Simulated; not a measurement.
Reactions of `FC(=N[SiH3])[SiH2]Cl`.

Gas-phase electronic energies from the program, PBE0-D4/def2-TZVP geometries. CCSD(T)/CBS is the MP2 limit (def2-TZVPP, def2-QZVPP) plus CCSD(T) − MP2 in def2-TZVPP, frozen cores. This one scheme is used for every species, atoms too. For atomizations the MP2-based limit and the directly extrapolated one differ by several kJ/mol either way, and by 10 to 25 for some Ge, Se and Sn compounds, so smaller differences from it don't rank the levels. Double bonds are as drawn, so ΔE can hold a change between cis and trans. DFT in def2-TZVPP. B3LYP here is the variant with VWN-RPA as its local correlation; programs differ in this. Open shells (•) are unrestricted, without spin–orbit coupling. Spin–orbit coupling would lower the free atoms: a little for C, Cl, F, Si. Bonds to Ga, Ge are less sure, by a few kJ/mol each and by 10 to 20 or more in all where they break to atoms, as the def2 sets lack core-valence functions. Scalar relativity is left out up to krypton. One conformer a species, not always the lowest. Close contacts that the SMILES don't draw, and that count in the energies: Ga···Cl 2.78 Å in `Cl[SiH2][CH2][GaH2]`.

```
                                                                             reaction  HF/CBS(def2) (kJ/mol)  B3LYP-D4 (kJ/mol)
        `F/C(=N\[SiH3])[SiH2]Cl` + `CO[SiH2]S` → `CO[SiH2]S[SiH2]Cl` + `F/C=N/[SiH3]`                    -77                -80
`F/C(=N\[SiH3])[SiH2]Cl` + `O[CH2][GaH2]` → `Cl[SiH2][CH2][GaH2]` + `O/C(F)=N/[SiH3]`                   -146               -142
                                `F/C(=N\[SiH3])[SiH2]Cl` → `F/C=N/[SiH3]` + `[SiH]Cl`                    164                180
                      `F/C(=N\[SiH3])[SiH2]Cl` + H₂O → `O/C(F)=N/[SiH3]` + `[SiH3]Cl`                    -29                 -1
 `F/C(=N\[SiH3])[SiH2]Cl` + `CC[NH][GeH3]` → `CC[N]([GeH3])[SiH2]Cl` + `F/C=N/[SiH3]`                    -90                -86
      `F/C(=N\[SiH3])[SiH2]Cl` + `O[SiH](F)F` → `F[SiH](F)O[SiH2]Cl` + `F/C=N/[SiH3]`                   -158               -126
                         `F/C(=N\[SiH3])[SiH2]Cl` → C• + Cl• + F• + 5 H• + N• + 2 Si•                   2690               3780
      `F/C(=N\[SiH3])[SiH2]Cl` + `CB[SiH2]O` → `CB[SiH2][SiH2]Cl` + `O/C(F)=N/[SiH3]`                     74                 66
          `F/C(=N\[SiH3])[SiH2]Cl` + `C[SiH2]O` → `C[SiH2]O[SiH2]Cl` + `F/C=N/[SiH3]`                   -163               -135
      `F/C(=N\[SiH3])[SiH2]Cl` + `O[SiH](O)S` → `O[SiH](O)S[SiH2]Cl` + `F/C=N/[SiH3]`                    -82                -77
```

Q: Give the CCSD(T)/CBS values in the same order. (An estimate is asked.)

A: the program gave: -82, -149, 186, 8, -90, -127, 3778, 73, -136, -81 kJ/mol.

Largest T1 diagnostic: 0.014, for `F/C=N/[SiH3]`.

Wall-clock times of runs on species here (3 to 16 atoms): PBE0-D4/def2-TZVPP single point (20 runs), 0.2 to 15 s each on 2 to 4 threads, plus one NVIDIA H100 GPU for 2 of the runs; CCSD(T)/def2-QZVPP single point (5 runs), 1.4 to 24 s each on 2 threads, plus one NVIDIA H100 GPU for 2 of the runs; PBE0-D4/def2-TZVP relaxation (20 runs), 0.8 s to 3.2 min each on 2 to 4 threads, plus one NVIDIA H100 GPU for 5 of the runs; PBE0-D4/def2-TZVP vibrational analysis (17 runs), 0.8 s to 5.6 min each on 2 to 4 threads, plus one NVIDIA H100 GPU for 4 of the runs. They ran on various AMD EPYC, Arm Neoverse and Intel Xeon processors (where recorded). Some hosts and some GPUs were shared, and the program was a development build.
